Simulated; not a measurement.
`O=C=N[Si](F)(Cl)Cl` + `CO[SiH](C)F` → `CO[Si](F)(Cl)Cl` + `C[SiH](F)N=C=O`  (redistribution)

Computed with an electronic-structure code on PBE0-D4/def2-TZVP structures; ΔE is electronic, products minus reactants. CCSD(T)/CBS adds triple-zeta CCSD(T) − MP2 to the extrapolated MP2 energy (def2 sets, frozen cores). DFT in def2-TZVPP. Each species was taken in one conformer, which may not be the lowest.

| level | ΔE (kcal/mol) |
| --- | --- |
| CAM-B3LYP | -2.2 |
| LC-ωPBE | -2.1 |

Problem. What does CCSD(T)/CBS give? (Best estimate.)

Solution. The program gave: -2.2 kcal/mol. The listed levels differ from it by 0.0, 0.1 kcal/mol.

Largest T1 diagnostic among the species: 0.014.

In def2-TZVPP, CCSD(T) changes the Hartree–Fock value by +0.7 kcal/mol (the triples alone add +0.1 kcal/mol) and MP2 changes it by +0.8 kcal/mol. Leaving LDA and LC-ωPBE aside and taking each functional with its dispersion term where it has one, the values, not all of them listed here, spread over 0.9 kcal/mol, from BHLYP-D4 to revPBE-D4.

CCSD(T)/CBS has its own doubt, a few kJ/mol and more with outer-core shells, so smaller differences from it don't rank the levels.

Wall-clock times of runs on species here (7 to 12 atoms): revPBE-D4/def2-TZVPP single point (4 runs), 1.4 to 2.6 s each; CCSD(T)/def2-TZVPP single point (4 runs), 55 s to 4 min each. They ran on 4 threads of Arm Neoverse V1 or Arm Neoverse V2 (where recorded). Some hosts were shared, so the times are rough. The program was a development build.
